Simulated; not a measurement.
Input (wB97X-V/def2-TZVP):

Input:
```yaml
crystal:
  periodic: [false, false, false]
  atoms:
    - {symbol: C, position_ang: [-2.70778772, -0.65331949, -0.41539753]}
    - {symbol: C, position_ang: [-1.51786384, 0.02619302, 0.25576849]}
    - {symbol: C, position_ang: [-0.22219759, -0.14557627, -0.53232133]}
    - {symbol: C, position_ang: [0.98703306, 0.50905786, 0.11748509]}
    - {symbol: C, position_ang: [2.23678266, 0.40636272, -0.74563050]}
    - {symbol: O, position_ang: [1.18322608, -0.13906207, 1.38025596]}
    - {symbol: H, position_ang: [-2.53896246, -1.72815321, -0.51728319]}
    - {symbol: H, position_ang: [-3.62389518, -0.51484834, 0.16171872]}
    - {symbol: H, position_ang: [-2.88139227, -0.25097478, -1.41688892]}
    - {symbol: H, position_ang: [-1.37701651, -0.37489594, 1.26099599]}
    - {symbol: H, position_ang: [-1.72515330, 1.09499536, 0.37544002]}
    - {symbol: H, position_ang: [-0.34348373, 0.27515692, -1.53569584]}
    - {symbol: H, position_ang: [-0.00499949, -1.21142007, -0.66028572]}
    - {symbol: H, position_ang: [0.75794647, 1.57068965, 0.29089279]}
    - {symbol: H, position_ang: [3.09429360, 0.86933129, -0.25016683]}
    - {symbol: H, position_ang: [2.09298835, 0.91360591, -1.70194669]}
    - {symbol: H, position_ang: [2.47820626, -0.64063580, -0.93893946]}
    - {symbol: H, position_ang: [1.94986002, 0.25333868, 1.81068604]}
basis:
  gaussian:
    orbitals: def2-TZVP
hamiltonian:
  xc: {name: wB97X-V}
relax: {f_tol: 0.003, max_steps: 100}
```

End of the output:

```
reference -7428.95971825 eV, -273.0092341161 hartree; 25, 25 occupied and 233, 233 virtual orbitals, 1579 factors
relax step   4: F+E_penalty+E_count = -7428.95972060 eV  Δ(F+E_penalty+E_count) = -1.259e-5 eV  max|allowed force component| = 1.096e-2 eV/Å  Δτ_max = 0.0006 Å  (33 SCF iters, accepted)
these checks for a lower state are left out or cut short: starts, cluster_reference, orbital_swaps, neighbouring_geometries, increment
integrals: 0.28 GiB planned
1579 factors; their error is unknown
integrals: 0.32 GiB planned
513 factors; integrals over basis functions are off by at most 3.6e-7 eV
0.39 GiB of the device are held for the grids
1.69 GiB of device memory are held for the factors and their scratch space
mean field: 1.76 GiB planned
mean field -7428.95972335 eV, -273.0092343034 hartree, gradient 2.1e-5 eV, S^2 0.000000; 0 other end points of the search recorded, 0 dependent functions left out
the calculation of the forces begins
reference -7428.95972101 eV, -273.0092342173 hartree; 25, 25 occupied and 233, 233 virtual orbitals, 1579 factors
relax step   5: F+E_penalty+E_count = -7428.95972335 eV  Δ(F+E_penalty+E_count) = -2.753e-6 eV  max|allowed force component| = 1.078e-3 eV/Å  Δτ_max = 0.0007 Å  (33 SCF iters, accepted)
integrals: 0.28 GiB planned
1579 factors; their error is unknown
integrals: 0.32 GiB planned
513 factors; integrals over basis functions are off by at most 3.6e-7 eV
0.39 GiB of the device are held for the grids
1.69 GiB of device memory are held for the factors and their scratch space
mean field: 1.76 GiB planned
mean field evaluation 64: about -7428.9597 eV, gradient 8.4e-2 eV
mean field -7428.95972335 eV, -273.0092343034 hartree, gradient 2.1e-5 eV, S^2 0.000000; 1 other end points of the search recorded, 0 dependent functions left out
the calculation of the forces begins
reference -7428.95972101 eV, -273.0092342173 hartree; 25, 25 occupied and 233, 233 virtual orbitals, 1579 factors
Total energy: -7428.95972101 eV, -273.0092342173 hartree
Atom 0 at    -2.703783    -0.653424    -0.415213 Å, force     0.000275     0.000076    -0.000086 eV/Å
Atom 1 at    -1.515462     0.027336     0.258580 Å, force     0.000330    -0.000010     0.000041 eV/Å
Atom 2 at    -0.222610    -0.144297    -0.534478 Å, force    -0.000734    -0.000898    -0.000118 eV/Å
Atom 3 at     0.984494     0.511623     0.118433 Å, force    -0.001026     0.001078     0.000074 eV/Å
Atom 4 at     2.234331     0.404083    -0.744670 Å, force     0.000873    -0.000454    -0.000740 eV/Å
Atom 5 at     1.178922    -0.137936     1.375884 Å, force     0.000717     0.000141     0.000555 eV/Å
Atom 6 at    -2.530161    -1.729708    -0.519161 Å, force     0.000088    -0.000080    -0.000047 eV/Å
Atom 7 at    -3.622667    -0.518260     0.162457 Å, force    -0.000198     0.000011     0.000166 eV/Å
Atom 8 at    -2.876120    -0.247461    -1.418036 Å, force     0.000014     0.000108    -0.000045 eV/Å
Atom 9 at    -1.371542    -0.377599     1.264894 Å, force    -0.000057    -0.000127     0.000032 eV/Å
Atom 10 at    -1.723451     1.098525     0.379624 Å, force    -0.000070    -0.000032     0.000025 eV/Å
Atom 11 at    -0.346195     0.278488    -1.539995 Å, force     0.000100     0.000384    -0.000050 eV/Å
Atom 12 at    -0.002721    -1.212782    -0.661084 Å, force    -0.000108     0.000168    -0.000100 eV/Å
Atom 13 at     0.754856     1.575902     0.292496 Å, force     0.000178    -0.000272    -0.000483 eV/Å
Atom 14 at     3.095628     0.863955    -0.247662 Å, force     0.000094     0.000017     0.000224 eV/Å
Atom 15 at     2.091195     0.912445    -1.703129 Å, force    -0.000212     0.000174    -0.000187 eV/Å
Atom 16 at     2.469327    -0.647346    -0.936377 Å, force    -0.000009    -0.000019     0.000037 eV/Å
Atom 17 at     1.943545     0.256303     1.806123 Å, force    -0.000256    -0.000263     0.000700 eV/Å
Dipole moment:     0.200457     0.236516    -0.101818 e Å
```
